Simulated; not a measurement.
Charge is removed step by step from the 5d up level of Ta+, starting from [Xe] 4f14 5d(up 3, down 0) 6s1. Calculated with a radial shooting solver on a logarithmic mesh with Libxc functionals: scalar-relativistic Kohn-Sham, PBE, spin-polarised, spherical densities, finite nucleus; open shells are filled with parallel spins first (spin-orbit coupling, left out, can overturn this in heavy ions); Fermi nuclear charge, rms radius 5.3507 fm. At the starting occupation the eigenvalue is -11.341 eV. Estimate the energy to remove one whole electron from this level, the eigenvalue at the end, and how far E(n) bends from a straight line.

Answer. Delta-SCF 16.095 eV; final eigenvalue -21.090 eV; the deviation from the straight line is -1.219 eV at 0.5 electron removed, the largest on the grid computed. Slater's transition state (half an electron removed) gives 16.037 eV. Integrating minus the eigenvalue over the occupation (Janak's theorem) gives 16.097 eV. In this scalar-relativistic scheme the density is built from large components alone, so the theorem holds only approximately. The mean slope of the eigenvalue, de/dn, is 9.75 eV per electron.

Cost: 5 timed runs behind this needed 0.29 s of wall time each, on one thread (processor not recorded).
